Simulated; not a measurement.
Reaction (formal exchange of groups at a C–C bond): `CC(C)[NH][AlH2]` + `C=C(C)I` → `C/C=C(\C)I` + `CC[NH][AlH2]`

Calculated with an electronic-structure code (gas phase, PBE0-D4/def2-TZVP geometries, no zero-point term in ΔE). CCSD(T)/CBS is the MP2 limit (def2-TZVPP, def2-QZVPP) plus CCSD(T) − MP2 in def2-TZVPP, frozen cores. DFT in def2-TZVPP. B3LYP here is the variant with VWN-RPA as its local correlation; programs differ in this. def2 core potentials past Kr. For I outer-core shells are correlated without core-valence functions, which leaves a few kJ/mol of doubt a bond. Each species was taken in one conformer, which may not be the lowest.

`CC(C)[NH][AlH2]`:

```xyz
15

C     1.604    0.354    0.423
C     0.319   -0.092   -0.261
C     0.312   -1.599   -0.479
N    -0.854    0.343    0.478
Al   -2.141    1.439   -0.038
H     1.620    1.439    0.545
H     2.485    0.056   -0.151
H     1.684   -0.098    1.417
H     0.272    0.393   -1.244
H    -0.595   -1.910   -1.001
H     1.178   -1.920   -1.064
H     0.345   -2.123    0.482
H    -0.880   -0.070    1.402
H    -2.038    2.050   -1.496
H    -3.311    1.738    0.988
```

`C=C(C)I`:

Z-matrix (Å, degrees):
```
C
C 1 1.487
H 1 1.093 2 111.0
H 1 1.093 2 111.0 3 119.0
H 1 1.093 2 110.0 3 -120.5
I 2 2.103 1 114.4 3 -59.4
C 2 1.322 1 126.1 3 120.6
H 7 1.081 2 123.0 1 180.0
H 7 1.086 2 119.3 1 -0.0
```

`C/C=C(\C)I`:

Cartesian coordinates in Å:
```
C -1.444 -0.836 0.156
C -0.269 -0.321 0.917
C 0.760 0.348 0.412
C 1.004 0.748 -1.001
I 2.291 0.959 1.725
H -2.370 -0.409 0.553
H -1.399 -0.611 -0.909
H -1.524 -1.922 0.270
H -0.277 -0.524 1.984
H 1.093 1.834 -1.087
H 0.194 0.416 -1.652
H 1.940 0.319 -1.369
```

`CC[NH][AlH2]`:

```xyz
12

C    -1.453    0.694    0.607
C    -0.063    0.118    0.807
N     0.769    0.207   -0.376
Al    1.467   -1.105   -1.333
H    -2.048    0.616    1.521
H    -1.978    0.168   -0.194
H    -1.400    1.752    0.333
H     0.418    0.622    1.657
H    -0.143   -0.938    1.089
H     0.917    1.167   -0.656
H     2.331   -0.712   -2.600
H     1.183   -2.589   -0.854
```

| level | ΔE (kJ/mol) |
| --- | --- |
| B3LYP-D4 | 2.4 |
| PBE0 | -0.2 |
| MP2/def2-QZVPP | 5.2 |
| MP2/CBS(def2) | 5.1 |

(1) What does CCSD(T)/CBS give? (Best estimate.)

Largest T1 diagnostic among the species: 0.011.

Results:

(1) Computed: +5.7 kJ/mol. The listed levels differ from it by -3.3, -5.9, -0.5, -0.6 kJ/mol.

CCSD(T)/CBS has its own doubt, a few kJ/mol and more with outer-core shells, so smaller differences from it don't rank the levels.

Wall times of runs on species here (9 to 15 atoms): PBE0-D4/def2-TZVPP single point (4 runs), 2.2 to 4.5 s each; B3LYP-D4/def2-TZVPP single point (4 runs), 3.5 to 7.5 s each; MP2/def2-QZVPP single point (4 runs), 16 to 48 s each; PBE0-D4/def2-TZVP relaxation (4 runs), 18 to 40 s each; PBE0-D4/def2-TZVP vibrational analysis (3 runs), 3.1 to 4.3 min each; CCSD(T)/def2-TZVPP single point (4 runs), 1.9 to 17 min each. They ran on 2 to 4 threads of Arm Neoverse V1 or virtual AMD Turin. The hosts were shared, and the program was a development build.
